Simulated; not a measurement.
Input:

```yaml
crystal:
  periodic: [false, false, false]
  atoms:
    - { symbol: Ta, position_ang: [0.0, 0.0, 0.0] }
    - { symbol: F, position_ang: [2.28, 0.0, 0.0] }
    - { symbol: Cl, position_ang: [0.0, 0.0, 2.47] }
    - { symbol: Cl, position_ang: [0.0, 0.0, -2.47] }
    - { symbol: Cl, position_ang: [-1.235, 2.139, 0.0] }
    - { symbol: Cl, position_ang: [-1.235, -2.139, 0.0] }
    - { symbol: Si, position_ang: [0.9018, -2.2972, 1.4454] }
    - { symbol: H, position_ang: [0.0835, -3.4515, 1.0858] }
    - { symbol: H, position_ang: [2.2969, -2.5672, 1.1102] }
    - { symbol: H, position_ang: [0.7861, -2.0472, 2.8792] }
    - { symbol: H, position_ang: [2.1331, -1.0841, 0.6821] }
basis:
  gaussian: { orbitals: def2-SVP }
hamiltonian:
  xc: hf
relax:
  f_tol: 0.15
  max_steps: 25
  restrain:
    - { distance: [0, 6], at: 3.76, k: 30.0 }
    - { distance: [10, 1], at: 2.12, k: 30.0 }
    - { distance: [0, 1], at: 1.93, k: 30.0 }
    - { distance: [10, 6], at: 1.46, k: 30.0 }
```

Run as:

```bash
$ dft run input.yaml --threads 4 --pin off --max-ram 5120MiB --backend cpu --events-out ev --progress --plain --runs-dir out
```

Hardware: 4 threads of Arm Neoverse V1 (shared host).

Task: Roughly how long does this run take, and how much memory?

Result: 46 s, with a peak of 0.49 GiB, for 13 ionic steps.
